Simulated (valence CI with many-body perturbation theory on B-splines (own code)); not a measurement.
# E1 transitions of Fl XXXIII

Computed by configuration interaction combined with many-body perturbation theory (CI+MBPT): four valence electrons over a frozen Dirac-Fock core [Xe] 4f14 5d10, radial functions for each j: 7 s, 7 p, 7 d, 7 f, 4 g, 2 h, with the one-electron correlation potential Σ1, the two-electron term Σ2, the three-electron term Σ3, Breit, model QED; selected CI, second order for the rest, scaled by the run's own slope (own B-spline code, finite nucleus).

No measured spectrum was set against this ion. As an estimate, large intervals hold to a few tenths of a per cent, small ones and those within an open d or f shell to about a per cent. The start configuration was taken from a lighter ion of the sequence.

Lines 1 to 50 of 546 in falling wavelength, among levels below 50.572 eV, chosen from the strongest by gf and those to the six lowest levels. Wavelengths and rates use the calculated energies. Electric multipoles are in the length gauge, E1 and E2 with the static RPA response of the core. Weak lines are less certain than strong ones. Lines between different terms over intervals too small for the method are left out, as are lines whose strength nearly cancels. Where a level lies close to another of its J and parity, the split of strength between their lines is uncertain. The highest levels of a list are the least certain.

Levels are named by their leading jj configuration (3d3/2^4 stands for four electrons in 3d with j = 3/2), which in mixed levels can hold well under half, so a name can repeat and another be missing. Letters in brackets count levels of one name in rising energy.

| λ vac (Å) | Upper | Lower | A (s⁻¹) | S (a.u.) with core polarisation | S without |
| --- | --- | --- | --- | --- | --- |
| 3557 | (5f5/2^3 6s) J=4 | (5f5/2^3 5f7/2) J=4 [a] | 7.70e+01 | 1.54e-05 | 2.33e-05 |
| 3447 | (5f7/2^4) J=4 [a] | (5f5/2 5f7/2^2 6s) J=5 [e] | 1.66e+03 | 3.03e-04 | 4.58e-04 |
| 2679 | (5f5/2 5f7/2^2 6s) J=8 [b] | (5f5/2 5f7/2^3) J=8 [b] | 2.08e+03 | 3.36e-04 | 4.94e-04 |
| 2537 | (5f5/2 5f7/2^2 6s) J=4 [e] | (5f5/2 5f7/2^3) J=5 [d] | 3.48e+03 | 2.53e-04 | 3.73e-04 |
| 2423 | (5f5/2^3 6s) J=5 | (5f5/2^3 5f7/2) J=4 [a] | 7.31e+01 | 5.65e-06 | 7.95e-06 |
| 2401 | (5f7/2^3 6s) J=2 | (5f5/2 5f7/2^3) J=1 [c] | 5.83e+03 | 1.99e-04 | 2.93e-04 |
| 2328 | (5f5/2^2 5f7/2 6s) J=3 [d] | (5f5/2^2 5f7/2^2) J=4 [d] | 4.20e+03 | 1.83e-04 | 2.69e-04 |
| 2256 | (5f5/2 5f7/2^2 6s) J=5 [d] | (5f5/2 5f7/2^3) J=6 [b] | 4.11e+03 | 2.56e-04 | 3.83e-04 |
| 2222 | (5f7/2^3 6s) J=6 | (5f5/2 5f7/2^3) J=6 [d] | 4.42e+03 | 3.11e-04 | 4.60e-04 |
| 2218 | (5f5/2^2 5f7/2 6s) J=5 [a] | (5f5/2^3 5f7/2) J=6 [b] | 4.13e+03 | 2.45e-04 | 3.60e-04 |
| 2060 | (5f5/2^2 5f7/2 6s) J=4 [d] | (5f5/2^2 5f7/2^2) J=5 [d] | 7.60e+03 | 2.95e-04 | 4.36e-04 |
| 2054 | (5f5/2 5f7/2^2 6s) J=3 [e] | (5f5/2 5f7/2^3) J=3 [d] | 5.57e+03 | 1.67e-04 | 2.47e-04 |
| 2032 | (5f5/2 5f7/2^2 6s) J=7 [c] | (5f5/2^2 5f7/2^2) J=6 [f] | 1.02e+04 | 6.32e-04 | 9.40e-04 |
| 1964 | (5f7/2^3 6s) J=2 | (5f7/2^4) J=2 [a] | 2.47e+04 | 4.61e-04 | 6.95e-04 |
| 1902 | (5f7/2^4) J=6 | (5f5/2 5f7/2^2 6s) J=7 [c] | 9.50e+03 | 4.19e-04 | 6.30e-04 |
| 1900 | (5f5/2 5f7/2^2 6s) J=7 [a] | (5f5/2^2 5f7/2^2) J=7 [c] | 3.05e+03 | 1.55e-04 | 2.31e-04 |
| 1850 | (5f5/2 5f7/2^2 6s) J=3 [b] | (5f5/2 5f7/2^3) J=3 [a] | 8.55e+03 | 1.87e-04 | 2.82e-04 |
| 1843 | (5f5/2^3 6s) J=5 | (5f5/2^3 5f7/2) J=5 [a] | 3.48e+02 | 1.18e-05 | 1.78e-05 |
| 1841 | (5f5/2 5f7/2^3) J=5 [f] | (5f5/2 5f7/2^2 6s) J=6 [c] | 4.45e+03 | 1.51e-04 | 2.22e-04 |
| 1833 | (5f7/2^3 6s) J=4 | (5f5/2 5f7/2^3) J=4 [e] | 1.03e+04 | 2.81e-04 | 4.24e-04 |
| 1829 | (5f5/2^2 5f7/2 6s) J=7 [b] | (5f5/2^2 5f7/2^2) J=8 [b] | 4.27e+03 | 1.93e-04 | 2.88e-04 |
| 1809 | (5f5/2 5f7/2^2 6s) J=5 [d] | (5f5/2^2 5f7/2^2) J=6 [f] | 9.80e+03 | 3.15e-04 | 4.70e-04 |
| 1795 | (5f5/2^3 6s) J=1 | (5f5/2^3 5f7/2) J=1 [a] | 5.39e+02 | 4.61e-06 | 6.77e-06 |
| 1774 | (5f5/2 5f7/2^2 6s) J=2 [d] | (5f5/2 5f7/2^3) J=3 [b] | 1.39e+04 | 1.92e-04 | 2.86e-04 |
| 1733 | (5f5/2 5f7/2^2 6s) J=6 [d] | (5f5/2 5f7/2^3) J=7 [b] | 5.58e+03 | 1.86e-04 | 2.80e-04 |
| 1730 | (5f5/2 5f7/2^2 6s) J=6 [d] | (5f5/2^2 5f7/2^2) J=6 [f] | 4.53e+03 | 1.51e-04 | 2.25e-04 |
| 1718 | (5f5/2 5f7/2^2 6s) J=4 [d] | (5f5/2 5f7/2^3) J=5 [b] | 7.78e+03 | 1.75e-04 | 2.59e-04 |
| 1702 | (5f7/2^3 6s) J=5 [b] | (5f5/2 5f7/2^3) J=6 [d] | 3.96e+04 | 1.06e-03 | 1.57e-03 |
| 1655 | (5f5/2 5f7/2^2 6s) J=4 [c] | (5f5/2 5f7/2^3) J=4 [a] | 6.57e+03 | 1.32e-04 | 1.98e-04 |
| 1652 | (5f5/2 5f7/2^2 6s) J=6 [a] | (5f5/2^2 5f7/2^2) J=7 [c] | 1.63e+04 | 4.71e-04 | 6.93e-04 |
| 1635 | (5f5/2^3 6s) J=2 [a] | (5f5/2^3 5f7/2) J=1 [a] | 1.44e+03 | 1.55e-05 | 2.35e-05 |
| 1628 | (5f7/2^3 6s) J=5 [b] | (5f5/2 5f7/2^3) J=5 [e] | 1.42e+04 | 3.33e-04 | 4.99e-04 |
| 1597 | (5f5/2 5f7/2 6s^2) J=6 | (5f5/2 5f7/2^2 6s) J=6 [d] | 1.00e+04 | 2.62e-04 | 3.72e-04 |
| 1590 | (5f5/2 5f7/2^3) J=7 [c] | (5f5/2^2 5f7/2 6s) J=7 [b] | 7.30e+03 | 2.17e-04 | 3.30e-04 |
| 1571 | (5f5/2 5f7/2^2 6s) J=7 [c] | (5f5/2 5f7/2^3) J=6 [a] | 4.91e+03 | 1.41e-04 | 2.04e-04 |
| 1530 | (5f5/2 5f7/2^2 6s) J=7 [b] | (5f5/2 5f7/2^3) J=8 [a] | 4.37e+03 | 1.16e-04 | 1.70e-04 |
| 1502 | (5f5/2 5f7/2^2 6s) J=2 [b] | (5f5/2 5f7/2^3) J=2 [a] | 2.93e+04 | 2.45e-04 | 3.66e-04 |
| 1493 | (5f5/2^2 5f7/2^2) J=2 [e] | (5f5/2^3 6s) J=3 | 1.64e+04 | 1.35e-04 | 2.00e-04 |
| 1475 | (5f5/2 5f7/2^3) J=6 [d] | (5f5/2 5f7/2^2 6s) J=7 [a] | 1.24e+04 | 2.55e-04 | 3.86e-04 |
| 1472 | (5f5/2^2 5f7/2 6s) J=3 [e] | (5f5/2^2 5f7/2^2) J=4 [f] | 2.49e+04 | 2.75e-04 | 4.06e-04 |
| 1467 | (5f5/2^2 5f7/2 6s) J=5 [b] | (5f5/2^3 5f7/2) J=4 [c] | 8.71e+03 | 1.49e-04 | 2.20e-04 |
| 1463 | (5f5/2^2 5f7/2 6s) J=4 [b] | (5f5/2^3 5f7/2) J=3 [c] | 2.35e+04 | 3.26e-04 | 4.79e-04 |
| 1455 | (5f5/2 5f7/2^3) J=7 [c] | (5f5/2^2 5f7/2 6s) J=8 | 2.32e+04 | 5.30e-04 | 7.94e-04 |
| 1450 | (5f5/2^3 6s) J=1 | (5f5/2^4) J=0 | 1.18e+03 | 5.34e-06 | 6.97e-06 |
| 1440 | (5f5/2 5f7/2^3) J=6 [c] | (5f5/2^2 5f7/2 6s) J=7 [a] | 8.19e+03 | 1.57e-04 | 2.36e-04 |
| 1429 | (5f5/2 5f7/2^2 6s) J=8 [a] | (5f5/2^2 5f7/2^2) J=7 [c] | 9.69e+03 | 2.37e-04 | 3.51e-04 |
| 1427 | (5f5/2 5f7/2 6s^2) J=2 | (5f5/2 5f7/2^2 6s) J=2 [b] | 3.07e+04 | 2.20e-04 | 3.24e-04 |
| 1422 | (5f7/2^3 6s) J=8 | (5f5/2 5f7/2^3) J=8 [b] | 2.96e+04 | 7.14e-04 | 1.06e-03 |
| 1407 | (5f5/2 5f7/2^2 6s) J=4 [b] | (5f5/2^2 5f7/2^2) J=5 [e] | 1.44e+04 | 1.78e-04 | 2.65e-04 |
| 1405 | (5f5/2 5f7/2 6s^2) J=6 | (5f5/2 5f7/2^2 6s) J=7 [c] | 1.35e+04 | 2.40e-04 | 3.52e-04 |

The calculation behind this took 2.9 min (wall time) on one thread of Intel Xeon at 2.3 GHz. The host was shared with other jobs, which can slow a run.
